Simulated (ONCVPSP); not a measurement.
# Scattering properties, ONCV potential for nitrogen (N)

ONCVPSP 4.0.1 input, shortened (lines: element, Z, core and valence counts, functional; n l f; lmax; l rc ep ncon nbas qcut; lloc lpopt rc5 dvloc0; l nproj debl; icmod fcfact rcfact), PBEsol, scalar-relativistic:

```
  N 7.00    1    2  -116133      upf
    1    0    2.00
    2    0    2.00
    2    1    3.00
    1
    0    0.90    0.00    3    8    8.30
    1    2.55    0.00    4    8    4.40
    4    5    0.80    0.00
    0    2    3.80
    1    2    1.60
    3    6.00    1.30
```

The phase is arctan(r·R′/R) of the radial function R(r), unwrapped; energies in Ha, scanned from -2 to 5 Ha. A pole is an energy at which the radial function vanishes at the test radius. The pseudo phase is shifted by a multiple of π to meet the all-electron one at the reference energy, and phase errors are pseudo minus all-electron; the curves can meet again beyond the range given. Levels narrower than the energy grid can be missing from the lists of poles.

**Question.** For each channel, where are the poles, and over which energies does the pseudopotential scatter like the atom?

**Answer.**

| channel | radius (bohr) | reference energy (Ha) | poles, all-electron | poles, pseudo | unbroken range about the reference energy with phases within 0.05 rad | phase error 1 Ha above the reference energy (rad) |
| --- | --- | --- | --- | --- | --- | --- |
| s | 0.91 | -0.68 | none | none | the whole range | +0.000 |
| p | 2.60 | -0.26 | -0.13, 2.13 | -0.13, 2.09, 4.35 | below 2.6 | -0.020 |

Phases in the s channel:

```json
{"E (Ha)": "-1.98", "all-electron": "-0.024", "pseudo": "-0.024"}
{"E (Ha)": "-1.62", "all-electron": "-0.201", "pseudo": "-0.201"}
{"E (Ha)": "-1.26", "all-electron": "-0.376", "pseudo": "-0.376"}
{"E (Ha)": "-0.90", "all-electron": "-0.539", "pseudo": "-0.539"}
{"E (Ha)": "-0.54", "all-electron": "-0.684", "pseudo": "-0.684"}
{"E (Ha)": "-0.18", "all-electron": "-0.809", "pseudo": "-0.809"}
{"E (Ha)": "0.18", "all-electron": "-0.915", "pseudo": "-0.915"}
{"E (Ha)": "0.54", "all-electron": "-1.004", "pseudo": "-1.004"}
{"E (Ha)": "0.90", "all-electron": "-1.079", "pseudo": "-1.079"}
{"E (Ha)": "1.26", "all-electron": "-1.143", "pseudo": "-1.143"}
{"E (Ha)": "1.62", "all-electron": "-1.198", "pseudo": "-1.198"}
{"E (Ha)": "1.98", "all-electron": "-1.245", "pseudo": "-1.245"}
{"E (Ha)": "2.34", "all-electron": "-1.286", "pseudo": "-1.286"}
{"E (Ha)": "2.70", "all-electron": "-1.322", "pseudo": "-1.322"}
{"E (Ha)": "3.06", "all-electron": "-1.354", "pseudo": "-1.354"}
{"E (Ha)": "3.42", "all-electron": "-1.383", "pseudo": "-1.383"}
{"E (Ha)": "3.78", "all-electron": "-1.409", "pseudo": "-1.409"}
{"E (Ha)": "4.14", "all-electron": "-1.432", "pseudo": "-1.432"}
{"E (Ha)": "4.50", "all-electron": "-1.454", "pseudo": "-1.454"}
{"E (Ha)": "4.86", "all-electron": "-1.474", "pseudo": "-1.474"}
```

The ONCVPSP run behind this took 2.6 s on one thread (processor not recorded).
